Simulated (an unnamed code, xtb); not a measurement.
## Relative energy of two isomers of C2HFGa

Structure X is `F/[C]=[CH]\[Ga]`, a doublet and structure Y is `C#[C][Ga][F]`, a doublet. Both are isolated molecules in the gas phase, relaxed with r2SCAN-D4/def2-SVP.

Estimate E(Y) − E(X) at the level CCSD(T)/def2-SVP.

Calculated at CCSD(T)/def2-SVP: E(Y) − E(X) = −165.0 kJ/mol, so structure Y lies lower.

The same difference at several levels:

```json
{"level": "r2SCAN-D4/def2-SVP", "geometry": "r2SCAN-D4/def2-SVP", "E(Y) − E(X) (kJ/mol)": "−132.3", "departure from the last row (kJ/mol)": "+32.7", "job, with rough time for the two": "optimisation, 2.3 min"}
{"level": "HF/def2-SVP", "geometry": "r2SCAN-D4/def2-SVP", "E(Y) − E(X) (kJ/mol)": "−153.2", "departure from the last row (kJ/mol)": "+11.8", "job, with rough time for the two": "part of the CCSD(T) run"}
{"level": "MP2/def2-SVP", "geometry": "r2SCAN-D4/def2-SVP", "E(Y) − E(X) (kJ/mol)": "−223.6", "departure from the last row (kJ/mol)": "−58.7", "job, with rough time for the two": "part of the CCSD(T) run"}
{"level": "CCSD(T)/def2-SVP", "geometry": "r2SCAN-D4/def2-SVP", "E(Y) − E(X) (kJ/mol)": "−165.0", "departure from the last row (kJ/mol)": "", "job, with rough time for the two": "single point, 37 s"}
```

As drawn, Y has 1 C≡C, 1 F–Ga in place of 1 C–F, 1 C=C.

None of the levels shown reverses the order. The largest departure from CCSD(T)/def2-SVP is that of MP2/def2-SVP, 58.7 kJ/mol. Levels run at GFN2-xTB geometries aren't shown. MP2 in a larger basis moves the difference by −12.1 kJ/mol, a step that isn't added because spin contamination makes open-shell MP2 unreliable in this search.

With harmonic frequencies from r2SCAN-D4/def2-SVP (ideal gas, rigid rotor, one conformer each, 298.15 K, 1 atm): on the last row, ΔE + ΔZPE = −166.5, ΔH = −165.3, ΔG = −166.6 kJ/mol.

Open shells are spin-unrestricted, with notable spin contamination under HF/def2-SVP, MP2/def2-SVP, CCSD(T)/def2-SVP. The correlated steps freeze 12 core orbitals; the filled d shell of Ga is correlated, in a basis made for valence electrons. Codes used: unnamed code; the last row on 1 thread of Arm Neoverse V2 on a shared host.

Cost: 14 timed runs behind this (inputs of 5 atoms), on one thread of Arm Neoverse V2. The machines were shared with other jobs. The unnamed code was a development build.
